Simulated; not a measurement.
Harmonic frequencies (cm⁻¹) at PBE0-D4/def2-TZVP from the program: 69, 73, 128, 170, 178, 192, 321, 418, 579, 625, 1023, 1062, 1180, 1180, 1184, 1199, 1293, 1412, 1484, 1490, 1493, 1493, 1493, 1538, 3050, 3053, 3122, 3130, 3151, 3154.

Each molecule was computed in one conformer, which needn't be the lowest.

Task: Which molecule is it?
A. `CB(N)O[SiH3]`
B. `CCOB(F)Cl`
C. `BOCC`
D. `COB(Br)OC`

Result: D.

Wall times of runs on species here: PBE0-D4/def2-TZVP vibrational analysis (4 runs), 76 s to 2.8 min each. They ran on 2 to 4 threads of AMD EPYC 7B13 or Arm Neoverse V1 (where recorded), plus one NVIDIA H100 GPU for one of the runs. Some shared hosts and GPUs; development build.
